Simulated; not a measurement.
PBE exchange is replaced step by step with exact exchange (0 % is PBE, 25 % PBE0; no dispersion term), basis def2-SVP. System: the cluster NbB₇. The state is a singlet with charge 0. Geometry: PBE-D4/def2-SVP, each spin state at its own.

The relaxed triplet has other bonds than the singlet, so its gap is one between isomers. The relaxed quintet has other bonds than the singlet, so its gap is one between isomers.

Geometry of the singlet:

Cartesian coordinates in Å:
```
Nb 0.9418 -1.0343 -0.1912
B 0.1439 0.5147 1.2141
B -0.3383 0.9240 -1.0082
B 1.7272 0.6482 0.8843
B -1.2636 -0.3515 -1.1088
B 0.9022 1.4487 -0.1839
B -1.0202 -0.4514 0.7155
B -1.0931 -1.6984 -0.3218
```

In the def2 sets Nb takes a core potential; there is no spin–orbit coupling. At PBE with 40 % exact exchange/def2-SVP the charge 0 triplet is spin-contaminated (final ⟨S²⟩ up to 2.14, 2.00 for a pure state). The structure comes from a short search, and lower isomers may exist.

| exact exchange (%) | HOMO (eV) | LUMO (eV) | gap (eV) | triplet − singlet (kJ/mol) | quintet − singlet (kJ/mol) |
| --- | --- | --- | --- | --- | --- |
| 10 | -5.67 | -3.71 | 1.95 | 67.0 | 154.4 |
| 40 | -6.70 | -2.87 | 3.83 | 56.3 | 121.1 |

Estimate the row for 15 %.


```json
{"exact exchange (%)": "15", "HOMO (eV)": "-5.83", "LUMO (eV)": "-3.57", "gap (eV)": "2.26", "triplet − singlet (kJ/mol)": "65.8", "quintet − singlet (kJ/mol)": "149.4"}
```

Run times: 9 timed runs behind this (inputs of 8 atoms) took 2.6 to 16 s of wall time each (median 6 s), on 2 threads of AMD EPYC 7R13. Launch command: `dft run in.yaml --threads 2 --pin off --events-out ev --progress --plain --max-ram 31744MiB --backend cpu`. The hosts were shared with other jobs. The program was a development build.
